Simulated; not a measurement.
cis-Cu(tfac)2 (C₁₀H₈CuF₆O₄). Total charge 0; doublet. Geometry PBE-D4/def2-SVP; atoms count from 1.

Cartesian coordinates in Å:
```
C -2.4574 -0.9524 -1.1977
C -3.8643 -1.4644 -0.9906
C -1.9508 -0.8050 -2.5131
C -0.6565 -0.3334 -2.7796
C -0.2524 -0.2285 -4.2719
C 0.6381 0.3335 2.8040
C 0.1819 0.2163 4.2401
C 1.9442 0.8039 2.5186
C 2.4354 0.9336 1.2107
C 3.8846 1.4629 1.0656
Cu 0.0147 -0.0001 -0.0113
F -1.0949 0.6044 -4.9279
F -0.3367 -1.4423 -4.8666
F 0.9944 0.2290 -4.4181
F 4.7487 0.6476 1.7157
F 3.9913 2.6933 1.6212
F 4.2588 1.5423 -0.2145
O -1.8126 -0.6812 -0.1296
O 0.2406 0.0237 -1.9546
O -0.2221 -0.0170 1.9278
O 1.8468 0.6745 0.1155
H -4.4501 -0.7032 -0.4361
H -3.8324 -2.3681 -0.3491
H -4.3762 -1.7025 -1.9401
H -2.5949 -1.0695 -3.3613
H -0.0866 -0.8388 4.4513
H -0.7430 0.8119 4.3783
H 0.9493 0.5515 4.9606
H 2.6022 1.0783 3.3528
```

Single mean-field runs in def2-TZVP are fitted with def2-universal-jkfit.

Estimate the Mulliken populations from the PBE0/def2-TZVP orbitals of the program.


```json
{"atom": "C1", "charge (e)": "0.44", "spin (α − β)": "-0.01", "d electrons": "–"}
{"atom": "C2", "charge (e)": "-0.38", "spin (α − β)": "0.01", "d electrons": "–"}
{"atom": "C3", "charge (e)": "-0.51", "spin (α − β)": "0.00", "d electrons": "–"}
{"atom": "C4", "charge (e)": "0.36", "spin (α − β)": "-0.01", "d electrons": "–"}
{"atom": "C5", "charge (e)": "0.45", "spin (α − β)": "0.01", "d electrons": "–"}
{"atom": "C6", "charge (e)": "0.44", "spin (α − β)": "-0.01", "d electrons": "–"}
{"atom": "C7", "charge (e)": "-0.38", "spin (α − β)": "0.01", "d electrons": "–"}
{"atom": "C8", "charge (e)": "-0.51", "spin (α − β)": "0.00", "d electrons": "–"}
{"atom": "C9", "charge (e)": "0.36", "spin (α − β)": "-0.01", "d electrons": "–"}
{"atom": "C10", "charge (e)": "0.45", "spin (α − β)": "0.01", "d electrons": "–"}
{"atom": "Cu11", "charge (e)": "0.36", "spin (α − β)": "0.64", "d electrons": "9.46"}
{"atom": "F12", "charge (e)": "-0.16", "spin (α − β)": "0.00", "d electrons": "–"}
{"atom": "F13", "charge (e)": "-0.16", "spin (α − β)": "0.00", "d electrons": "–"}
{"atom": "F14", "charge (e)": "-0.14", "spin (α − β)": "0.00", "d electrons": "–"}
{"atom": "F15", "charge (e)": "-0.16", "spin (α − β)": "0.00", "d electrons": "–"}
{"atom": "F16", "charge (e)": "-0.16", "spin (α − β)": "0.00", "d electrons": "–"}
{"atom": "F17", "charge (e)": "-0.14", "spin (α − β)": "0.00", "d electrons": "–"}
{"atom": "O18", "charge (e)": "-0.35", "spin (α − β)": "0.09", "d electrons": "–"}
{"atom": "O19", "charge (e)": "-0.33", "spin (α − β)": "0.08", "d electrons": "–"}
{"atom": "O20", "charge (e)": "-0.35", "spin (α − β)": "0.09", "d electrons": "–"}
{"atom": "O21", "charge (e)": "-0.33", "spin (α − β)": "0.08", "d electrons": "–"}
{"atom": "H22", "charge (e)": "0.15", "spin (α − β)": "0.00", "d electrons": "–"}
{"atom": "H23", "charge (e)": "0.15", "spin (α − β)": "0.00", "d electrons": "–"}
{"atom": "H24", "charge (e)": "0.14", "spin (α − β)": "0.00", "d electrons": "–"}
{"atom": "H25", "charge (e)": "0.14", "spin (α − β)": "0.00", "d electrons": "–"}
{"atom": "H26", "charge (e)": "0.15", "spin (α − β)": "0.00", "d electrons": "–"}
{"atom": "H27", "charge (e)": "0.15", "spin (α − β)": "0.00", "d electrons": "–"}
{"atom": "H28", "charge (e)": "0.14", "spin (α − β)": "0.00", "d electrons": "–"}
{"atom": "H29", "charge (e)": "0.14", "spin (α − β)": "0.00", "d electrons": "–"}
```
Mulliken values depend strongly on the basis.

Where does the spin sit?

Summed by element: C 0.02, Cu 0.64, F 0.00, O 0.34, H 0.00, of 1 unpaired in all. Largest on single atoms: Cu11 0.64, O20 0.09, O18 0.09.

And the Mayer bond orders between heavy atoms (over 0.3)?

Cu11–O18 0.61 (1.95 Å); Cu11–O19 0.59 (1.96 Å); Cu11–O20 0.61 (1.95 Å); Cu11–O21 0.59 (1.96 Å); C1–C2 0.98 (1.51 Å); C1–C3 1.31 (1.42 Å); C1–O18 1.43 (1.28 Å); C3–C4 1.42 (1.40 Å); C4–C5 0.98 (1.55 Å); C4–O19 1.43 (1.27 Å); C5–F12 1.14 (1.35 Å); C5–F13 1.14 (1.35 Å); C5–F14 1.19 (1.34 Å); C6–C7 0.98 (1.51 Å); C6–C8 1.31 (1.42 Å); C6–O20 1.43 (1.28 Å); C8–C9 1.42 (1.40 Å); C9–C10 0.98 (1.55 Å); C9–O21 1.43 (1.27 Å); C10–F15 1.14 (1.35 Å); C10–F16 1.14 (1.35 Å); C10–F17 1.19 (1.34 Å).
